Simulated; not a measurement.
`CBC[SiH2]S` → `[CH2]BC`• + `[SiH2]S`• at 600 K and 1 bar (homolysis of the C–Si bond).

Isolated molecules relaxed with PBE0-D4/def2-TZVP; ΔE leaves out vibrations. CCSD(T)/CBS adds triple-zeta CCSD(T) − MP2 to the extrapolated MP2 energy (def2 sets, frozen cores). No spin–orbit coupling; open shells (•) take unrestricted orbitals. Each species was taken in one conformer, which may not be the lowest.

| species | CCSD(T)/CBS energy (Eh) | H − E (kJ/mol) | S (J/(mol·K)) |
| --- | --- | --- | --- |
| `CBC[SiH2]S` | -793.21122 | 348.2 | 505.3 |
| `[CH2]BC`• | -104.45017 | 235.1 | 362.2 |
| `[SiH2]S`• | -688.62132 | 98.5 | 321.2 |

H − E and S are ideal-gas, rigid-rotor, harmonic terms from PBE0-D4/def2-TZVP, for one conformer and one mirror image of each species, with the whole ground term of open shells counted as degenerate. 1 Eh = 2625.50 kJ/mol, R = 8.31446 J/(mol·K).

Task: By hand: ΔE, ΔH, ΔS and ΔG.

Result: ΔE = (-104.45017) + (-688.62132) − (-793.21122) = 0.13973 Eh = 366.9 kJ/mol. Δ(H − E) = 235.1 + 98.5 − 348.2 = -14.6, so ΔH = 352.3 kJ/mol. ΔS = 362.2 + 321.2 − 505.3 = 178.1 J/(mol·K). ΔG = 352.3 − 600 × (178.1)/1000 = 245.4 kJ/mol.

Task: By hand: the equilibrium constant, and the temperature at which ΔG would vanish if ΔH and ΔS stayed fixed.

Result: log₁₀ K = −ΔG/(RT ln 10) = -21.4. ΔG = 0 at ΔH/ΔS = 1978 K.

The number of gas molecules changes by +1, which sets the sign of ΔS. A doubt of 5 kJ/mol in ΔE shifts log₁₀ K by 0.4 here. Other conformers and mirror images would add mixing entropy, several J/(mol·K) or more a flexible species. Modes under 60 cm⁻¹, often nearly free rotors, make the harmonic entropy too high. These are equilibria of isolated gas molecules and say nothing of rates. Largest T1 diagnostic: 0.016 (customary marks: 0.02 for closed shells, 0.045 for open ones).

Wall-clock times of runs on species here (5 to 14 atoms): PBE0-D4/def2-TZVP relaxation (3 runs), 7 to 69 s each; PBE0-D4/def2-TZVP vibrational analysis (3 runs), 19 s to 4.5 min each. They ran on 2 to 4 threads of Arm Neoverse V2 (where recorded). Some hosts were shared with other jobs. The program was a development build.
